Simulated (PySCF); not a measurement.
Rigid-rotor lines calculated for a species of formula C6H6B2F2O2 (commonest isotopes; PBE0-D3(BJ)/def2-SVP geometry optimisation, gas phase (PySCF 2.14.0)), labelled J(Ka,Kc):

```json
{"transition": "1(1,1) ← 0(0,0)", "MHz": "3083.0"}
{"transition": "2(1,1) ← 1(1,0)", "MHz": "1570.6"}
{"transition": "2(0,2) ← 1(0,1)", "MHz": "1517.8"}
{"transition": "2(1,2) ← 1(1,1)", "MHz": "1466.8"}
{"transition": "1(0,1) ← 0(0,0)", "MHz": "759.3"}
```

Problem. Find the rotational constants.

Solution. 1(0,1) ← 0(0,0) is B + C, 2(1,1) ← 1(1,0) is 3B + C and 2(1,2) ← 1(1,1) is B + 3C, so B − C is half the difference of the last two, 51.9 MHz. 1(1,1) ← 0(0,0) is A + C. A = 2729.2, B = 405.6, C = 353.7 MHz.

Problem. What moments of inertia, asymmetry and inertial defect follow?

Solution. I = 505379 MHz·u·Å² over each constant: Ia = 185.17, Ib = 1245.91, Ic = 1428.80 u·Å²; κ = (2B − A − C)/(A − C) = -0.956 (near-prolate asymmetric top); Δ = Ic − Ia − Ib = -2.29 u·Å².

Problem. Which dipole components do these lines need?

Solution. μa and μb (a-type: ΔKa even, ΔKc odd; b-type: both odd). The calculation gives |μa| = 2.22 D, |μb| = 1.18 D, |μc| = 0.27 D.

Problem. Where do these fall, and of which type are they? 3(0,3) ← 2(0,2); 3(2,2) ← 2(1,1); 3(2,1) ← 2(1,1); 2(2,1) ← 2(1,1); 1(1,0) ← 1(0,1); 3(2,2) ← 2(1,2); 3(2,1) ← 2(2,0); 3(1,2) ← 3(0,3); 2(1,1) ← 2(0,2); 2(2,0) ← 1(1,0); 3(2,1) ← 2(1,2).

Solution. 
| transition | MHz | type | branch |
| --- | --- | --- | --- |
| 3(0,3) ← 2(0,2) | 2275 | a | R |
| 3(2,1) ← 2(2,0) | 2281 | a | R |
| 1(1,0) ← 1(0,1) | 2376 | b | Q |
| 2(1,1) ← 2(0,2) | 2428 | b | Q |
| 3(1,2) ← 3(0,3) | 2509 | b | Q |
| 2(2,1) ← 2(1,1) | 6971 | c | Q |
| 2(2,0) ← 1(1,0) | 8542 | c | R |
| 3(2,2) ← 2(1,1) | 9249 | b | R |
| 3(2,1) ← 2(1,1) | 9253 | c | R |
| 3(2,2) ← 2(1,2) | 9405 | c | R |
| 3(2,1) ← 2(1,2) | 9409 | b | R |

Problem. Which structure gave them?

Solution. `OB(O)c1ccc(B(F)F)cc1`, point group C1. Three constants can't fix a structure by themselves; this is the one that was computed:
```xyz
18
C6H6B2F2O2 angstrom
O      2.898   -1.453   -1.539
B      2.426   -0.323   -0.940
O      3.298    0.687   -0.693
C      0.920   -0.119   -0.527
C     -0.016   -1.165   -0.551
C     -1.342   -0.955   -0.187
C     -1.775    0.318    0.214
B     -3.248    0.571    0.616
F     -4.152   -0.392    0.596
F     -3.661    1.768    0.994
C     -0.843    1.367    0.245
C      0.481    1.149   -0.118
H      2.215   -2.103   -1.728
H      4.186    0.473   -0.997
H      0.289   -2.174   -0.849
H     -2.054   -1.784   -0.210
H     -1.168    2.362    0.558
H      1.201    1.971   -0.087
```

The values belong to one conformer (point group C1) with, in the numbering `[OH:1][B:2]([OH:3])[c:4]1[cH:5][cH:6][c:7]([B:8]([F:9])[F:10])[cH:11][cH:12]1`, H–O1–B2–O3 -177°, O1–B2–O3–H 1°. No frequency check. Zero-point vibration and centrifugal distortion are left out. Quadrupole hyperfine structure (11B) is left out.

The run took about 4 min of CPU time (one thread, shared machine). These figures are those of the optimisation.
